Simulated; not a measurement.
Species: SnBrCl, charge 0, singlet. SnBrCl (SMILES [Br][Sn][Cl]).
B3LYP-D3(BJ)/def2-TZVP minimum from the program:
```
Sn
Cl 1 2.3885
Br 1 2.5455 2 99.30
```
Charge 0, spin multiplicity 1.

Total energies in hartree. UHF or UKS for unpaired electrons; spin-orbit terms are left out. Cores are frozen in correlated methods (noble-gas shells, and filled d and f shells in the p block). Past Kr the def2 sets carry scalar-relativistic core potentials. Spin-orbit terms, left out, reach several kcal/mol for Br and I, and more for heavier atoms.

| species | HF/def2-TZVPP | CCSD(T)/def2-TZVPP | HF/def2-QZVPP | CCSD(T)/def2-QZVPP | CCSDT(Q)/def2-TZVPP |
|---|---|---|---|---|---|
| 1: SnBrCl (SMILES [Br][Sn][Cl]) | -3245.40425 | -3245.88371 | -3245.46855 | -3245.99379 | -3245.88601 |
| 2: Sn (triplet) | -213.33992 | -213.39742 | -213.34066 | -213.40091 | -213.39789 |
| 3: Cl (doublet) | -459.47685 | -459.66464 | -459.48954 | -459.69535 | -459.66548 |
| 4: Br (doublet) | -2572.39810 | -2572.55635 | -2572.44770 | -2572.62201 | -2572.55702 |

### Question
Work out the atomisation energy (electronic, to ground-state atoms) in kcal/mol: take Hartree-Fock from def2-QZVPP, extrapolate the CCSD(T) correlation energy as X^-3 (X = 3, 4), and add CCSDT(Q) - CCSD(T) in def2-TZVPP. 1 hartree = 627.51 kcal/mol.

### Answer

Species 1: correlation (64·(-0.52524) - 27·(-0.47946))/37 = -0.55865; step -0.00230; E1 = -3245.46855 + (-0.55865) + (-0.00230) = -3246.02950
Species 2: correlation (64·(-0.06025) - 27·(-0.05750))/37 = -0.06226; step -0.00047; E2 = -213.34066 + (-0.06226) + (-0.00047) = -213.40339
Species 3: correlation (64·(-0.20581) - 27·(-0.18779))/37 = -0.21896; step -0.00084; E3 = -459.48954 + (-0.21896) + (-0.00084) = -459.70934
Species 4: correlation (64·(-0.17431) - 27·(-0.15825))/37 = -0.18603; step -0.00067; E4 = -2572.44770 + (-0.18603) + (-0.00067) = -2572.63440
-1·E1 +1·E2 +1·E3 +1·E4 = 0.28237 hartree = 177.2 kcal/mol.
